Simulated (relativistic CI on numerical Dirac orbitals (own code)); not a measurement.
**Level scheme of At⁵⁺**

Calculated at this level of theory: Dirac-Coulomb-Breit CI, orbitals from a KLI potential per configuration, model QED (radiative potential, 1s self-energy scaled to tabulated hydrogen-like ionisation energies), valence Slater integrals scaled by 0.85, P86 correlation energy added to each configuration (own radial code, finite nucleus).

Configuration list (outside the closed core [Xe] 4f14): 5d10 6s2, 5d10 6s 6p, 5d10 6s 6d, 5d10 6s 6f, 5d10 6s 5f, 5d10 6s 7s, 5d10 6p 6d, 5d9 6s2 5f, 5d10 6s 7p, 5d9 6s2 6p, 5d10 6p2, 5d9 5f 6p2, 5d10 6d2, 5d9 5f 6d2, 5d10 5f2, 5d9 5f3. Double excitations out of closed p, d and f shells are left out; levels of such configurations are missing from the list, as are those of other unlisted configurations, and high levels can miss mixing partners. These lack a partner that the ground configuration has and come out too high: 5d9 6s2 6p.

```csv
No.,Configuration,Term,J,E (cm⁻¹),%,jj configuration (%)
1,5d10 6s2,1S,0,0,99,closed (99)
2,5d10 6s 6p,3P°,0,83578,99,6s 6p1/2 (99)
3,5d10 6s 6p,3P°,1,90157,87,6s 6p1/2 (93)
4,5d10 6s 6p,3P°,2,123694,99,6s 6p3/2 (99)
5,5d10 6s 6p,1P°,1,143958,85,6s 6p3/2 (92)
6,5d10 6p2,3P,0,212581,79,6p1/2^2 (97)
7,5d10 6p2,1D,2,242764,57,6p1/2 6p3/2 (84)
8,5d10 6p2,3P,1,243216,100,6p1/2 6p3/2 (100)
9,5d10 6s 6d,3D,1,272176,100,6s 6d3/2 (100)
10,5d10 6s 6d,3D,2,272463,56,6s 6d3/2 (72)
11,5d10 6s 6d,3D,2,276080,44,6s 6d5/2 (55)
12,5d10 6s 6d,3D,3,277136,100,6s 6d5/2 (100)
13,5d10 6s 5f,3F°,3,281763,97,6s 5f5/2 (54)
14,5d10 6s 5f,3F°,2,281822,98,6s 5f5/2 (98)
15,5d10 6s 5f,3F°,4,282268,99,6s 5f7/2 (99)
16,5d10 6s 5f,1F°,3,289759,98,6s 5f7/2 (54)
17,5d10 6s 7s,3S,1,293612,100,6s 7s (100)
18,5d10 6s 7s,1S,0,297412,51,6s 7s (51)
19,5d10 6s 6d,1D,2,300768,48,6p3/2^2 (42)
20,5d10 6s 7s,1S,0,304205,49,6p3/2^2 (49)
21,5d9 6s2 6p,3P°,2,308968,62,5d5/2^5 6p1/2 (97)
22,5d9 6s2 6p,3F°,3,311972,47,5d5/2^5 6p1/2 (97)
23,5d10 6s 7p,3P°,0,332772,100,6s 7p1/2 (100)
24,5d10 6s 7p,3P°,1,333538,75,6s 7p1/2 (97)
25,5d9 6s2 6p,3F°,2,340913,81,5d3/2^3 5d5/2^6 6p1/2 (94)
26,5d9 6s2 6p,3P°,1,345152,44,5d3/2^3 5d5/2^6 6p1/2 (80)
27,5d10 6s 7p,3P°,2,346156,97,6s 7p3/2 (97)
28,5d10 6s 7p,1P°,1,348236,68,6s 7p3/2 (86)
29,5d9 6s2 6p,3F°,4,350718,99,5d5/2^5 6p3/2 (99)
30,5d9 6s2 6p,1D°,2,354416,58,5d5/2^5 6p3/2 (93)
```

Energies count from the lowest computed level; ° marks odd parity. Filled j subshells are mostly left out of the jj labels.

The mean weight of the leading LS term, summed over parents, in these 30 levels is 79 %, and that of the leading jj configuration (from the same eigenvectors) 86 %.

At this charge configurations can still be misplaced by up to about 7 % of their energy. Levels and lines within the n = 5 or 6 shells can be off by up to 10 % or somewhat more, and those that change n by about 2 %, since core polarisation is missing. Levels that differ in their count of f electrons can be misplaced by several ten thousand cm⁻¹, since the correlation energy of f electrons is missing or only estimated; rates across such gaps can be off by orders of magnitude.

LS names give the leading component of a level, which can be under half, so a name can repeat, a term be missing and a line seem to break the LS rules.

Time and hardware: the run behind this took 2.9 s of wall time on one thread of Intel Xeon Platinum 8375C (Ice Lake). The host was shared with other jobs, which can slow a run.
